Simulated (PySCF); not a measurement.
C₅H₉F (SMILES CC(C)/C=C\F), singlet, at a GFN2-xTB geometry. Base run: PySCF with DF-PBE/pcseg-0.

Here is a job for PySCF.
```python
from pyscf import gto, scf, dft

mol = gto.Mole()
mol.atom = '''
    C    -1.240590   -1.721083   -0.089460
    C    -0.734447   -0.373903   -0.618466
    C    -1.360463    0.775153    0.164327
    C     0.767359   -0.386651   -0.606881
    C     1.617868    0.363618    0.067729
    F     1.278320    1.356170    0.909650
    H    -2.325375   -1.764017   -0.149684
    H    -0.829203   -2.544722   -0.668813
    H    -0.947081   -1.849449    0.950127
    H    -1.042295   -0.287369   -1.669317
    H    -1.118758    0.699047    1.221081
    H    -2.442724    0.746931    0.056571
    H    -1.003630    1.733774   -0.202960
    H     1.212963   -1.144257   -1.237055
    H     2.692865    0.261726    0.009698
'''
mol.basis = 'pcseg-0'
mol.charge = 0
mol.spin = 0
mol.verbose = 4
mol.max_memory = 1800
mol.build()

mf = dft.RKS(mol)
mf.xc = 'pbe'
mf = mf.density_fit(auxbasis='def2-universal-jkfit')
mf.kernel()
```

All variants below ran on the same shared machine, one core each. Differences are taken from the largest basis of the pcseg family in the series, which isn't the basis-set limit (pcseg-2: -295.514046 Eh). The cheapest run took about 15 core-seconds (a rough figure).

```csv
setting,basis functions,"cost, times the cheapest (rough)"
pcseg-0,72,1
pcseg-1,129,2
pcseg-2,306,8
```

Problem. Which is the cheapest setting that keeps the total energy within 500 mEh of the reference?

Solution. pcseg-1, at about 2 times the cheapest cost and 30 % of the reference's; it differs by 175.18 mEh.
```json
[
 {"setting": "pcseg-0", "difference in total energy (mEh)": "891.15"},
 {"setting": "pcseg-1", "difference in total energy (mEh)": "175.18"},
 {"setting": "pcseg-2", "difference in total energy (mEh)": "reference"}
]
```

Times come from a shared machine, hold the start-up and are rough. Total energies converge more slowly with the basis than energy differences do.
